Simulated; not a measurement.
Computed with an electronic-structure code on PBE0-D4/def2-TZVP structures; ΔE is electronic, products minus reactants. CCSD(T)/CBS is the MP2 limit (def2-TZVPP, def2-QZVPP) plus CCSD(T) − MP2 in def2-TZVPP, frozen cores. This one scheme is used for every species. Functionals use def2-TZVPP. B3LYP here is the variant with VWN-RPA as its local correlation; programs differ in this. One conformer a species, not always the lowest.

Reaction (silylene formation by 1,1-elimination): `CC([SiH3])[SiH2]F` → `CC[SiH2]F` + `[SiH2]`

`CC([SiH3])[SiH2]F`:

```xyz
14

C    -1.339    0.663   -0.491
C    -0.204   -0.344   -0.244
Si   -0.034   -0.736    1.587
Si    1.402    0.231   -0.979
F     1.200    0.511   -2.547
H    -1.128    1.623   -0.011
H    -2.290    0.301   -0.091
H    -1.481    0.854   -1.558
H    -0.438   -1.301   -0.731
H     0.312    0.498    2.344
H     1.027   -1.752    1.823
H    -1.327   -1.258    2.105
H     1.838    1.510   -0.363
H     2.463   -0.798   -0.845
```

`CC[SiH2]F`:

Cartesian coordinates in Å:
```
C 0.053 -1.302 -0.566
C -0.493 0.123 -0.499
Si 0.285 1.168 0.827
F 0.029 0.487 2.259
H -0.114 -1.835 0.372
H -0.426 -1.877 -1.362
H 1.129 -1.308 -0.759
H -0.337 0.642 -1.453
H -1.576 0.114 -0.337
H 1.757 1.260 0.647
H -0.308 2.529 0.870
```

`[SiH2]`:

```xyz
3

Si   -0.433   -0.562    0.060
H     0.928   -0.195    0.644
H    -0.495    0.757   -0.705
```

Q: Is it downhill or uphill in electronic energy at CCSD(T)/CBS, and by how much? (Best estimate.)

A: the program gave: Uphill: ΔE = +56.4 kcal/mol.

Q: What do these levels give: B3LYP-D4, ωB97X-V, ωB97M-V, SCS-MP2/def2-TZVPP, CCSD(T)/def2-TZVPP, HF/CBS(def2)? (Estimate.)

A: the program gave: B3LYP-D4 54.6, ωB97X-V 58.4, ωB97M-V 55.3, SCS-MP2/def2-TZVPP 56.5, CCSD(T)/def2-TZVPP 54.8, HF/CBS(def2) 49.5 kcal/mol.

Largest T1 diagnostic among the species: 0.014.

In def2-TZVPP, CCSD(T) changes the Hartree–Fock value by +5.5 kcal/mol (the triples alone add +1.5 kcal/mol) and MP2 changes it by +10.6 kcal/mol. From PBE to PBE0 (25 % exact exchange), in def2-TZVPP and without D4, ΔE moves by +2.2 kcal/mol. The D4 term adds +4.3 kcal/mol with B3LYP and +2.4 kcal/mol with PBE0; it sums over pairs of atoms, weighted by their polarisabilities, and B3LYP, whose exchange is more repulsive, gets the larger term.

Wall times of runs on species here (3 to 14 atoms): PBE0-D4/def2-TZVPP single point (3 runs), 0.25 to 4.7 s each on 2 to 4 threads; CCSD(T)/def2-TZVPP single point (3 runs), 0.35 s to 17 min each on 2 to 4 threads, plus one NVIDIA H100 GPU for one of the runs; PBE0-D4/def2-TZVP relaxation (3 runs), 1.3 to 42 s each on 2 to 4 threads, plus one NVIDIA H100 GPU for one of the runs; PBE0-D4/def2-TZVP vibrational analysis (2 runs), 0.9 s to 1.7 min each on 2 threads, plus one NVIDIA H100 GPU for one of the runs. They ran on AMD EPYC 7R13 or Arm Neoverse V1 (where recorded). Some hosts and some GPUs were shared, so the times are rough. The program was a development build.
